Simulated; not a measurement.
`C=[C]([AlH2])C(C)=N` + `BO` → `O[BH][AlH2]` + `C=CC(C)=N`  (formal exchange of groups at the Al–C bond)

Calculated with an electronic-structure code (gas phase, PBE0-D4/def2-TZVP geometries, no zero-point term in ΔE). CCSD(T)/CBS adds triple-zeta CCSD(T) − MP2 to the extrapolated MP2 energy (def2 sets, frozen cores). This one scheme is used for every species. Functionals use def2-TZVPP. One conformer a species, not always the lowest.

`C=[C]([AlH2])C(C)=N`:

Cartesian coordinates in Å:
```
C -1.759 -0.820 0.431
C -0.736 -0.096 -0.044
Al -1.001 0.659 -1.818
C 0.466 0.079 0.809
C 1.789 -0.020 0.104
N 0.317 0.304 2.051
H -2.669 -0.972 -0.143
H -1.715 -1.281 1.416
H -2.400 0.365 -2.504
H 0.112 1.531 -2.542
H 2.623 0.108 0.796
H 1.886 -0.992 -0.389
H 1.863 0.740 -0.680
H 1.223 0.394 2.510
```

`BO`:

```xyz
5

B    -0.359   -0.159    0.153
O     0.411    0.592   -0.660
H    -1.541   -0.108   -0.024
H     0.138   -0.840    1.009
H     1.351    0.515   -0.477
```

`O[BH][AlH2]`:

Z-matrix (Å, degrees):
```
B
Al 1 2.147
O 1 1.358 2 119.1
H 1 1.212 2 123.6 3 -180.0
H 2 1.595 1 121.6 3 91.6
H 2 1.595 1 121.6 3 -90.9
H 3 0.962 1 113.8 2 -180.0
```

`C=CC(C)=N`:

Cartesian coordinates in Å:
```
C 1.544 1.238 -0.113
C 0.353 0.743 -0.427
C -0.364 -0.273 0.378
C -1.210 -1.235 -0.395
N -0.308 -0.369 1.644
H 2.033 1.975 -0.739
H 2.079 0.911 0.773
H -0.129 1.052 -1.352
H -1.989 -0.697 -0.944
H -1.675 -1.950 0.281
H -0.609 -1.768 -1.138
H 0.275 0.374 2.032
```

CCSD(T)/CBS gives +11.5 kcal/mol.

(1) Another level gave +12.9 kcal/mol. Which?
A. SCS-MP2/def2-TZVPP
B. PBE0-D4/def2-TZVPP
C. PBE/def2-TZVPP
D. CCSD(T)/def2-TZVPP

Largest T1 diagnostic among the species: 0.014.

Answers

(1) A. SCS-MP2/def2-TZVPP 12.9, CCSD(T)/def2-TZVPP 11.3, PBE0-D4 10.0, PBE 8.1 kcal/mol.

The D4 term adds +1.9 kcal/mol with B3LYP and +1.1 kcal/mol with PBE0; it sums over pairs of atoms, weighted by their polarisabilities, and B3LYP, whose exchange is more repulsive, gets the larger term. From PBE to PBE0 (25 % exact exchange), in def2-TZVPP and without D4, ΔE moves by +0.8 kcal/mol.

B3LYP here is the variant with VWN-RPA as its local correlation; programs differ in this.

CCSD(T)/CBS has its own doubt, a few kJ/mol and more with outer-core shells, so smaller differences from it don't rank the levels.

Wall-clock times of runs on species here (5 to 14 atoms): PBE0-D4/def2-TZVPP single point (4 runs), 0.65 to 7 s each on 2 to 4 threads; PBE0-D4/def2-TZVP relaxation (4 runs), 3.9 s to 1.9 min each on 2 to 4 threads; PBE0-D4/def2-TZVP vibrational analysis (2 runs), 13 to 17 s each on 2 threads; CCSD(T)/def2-TZVPP single point (4 runs), 2.5 s to 21 min each on 2 to 4 threads. They ran on various AMD EPYC, Arm Neoverse and Intel Xeon processors (where recorded). Some hosts were shared, so the times are rough. The program was a development build.
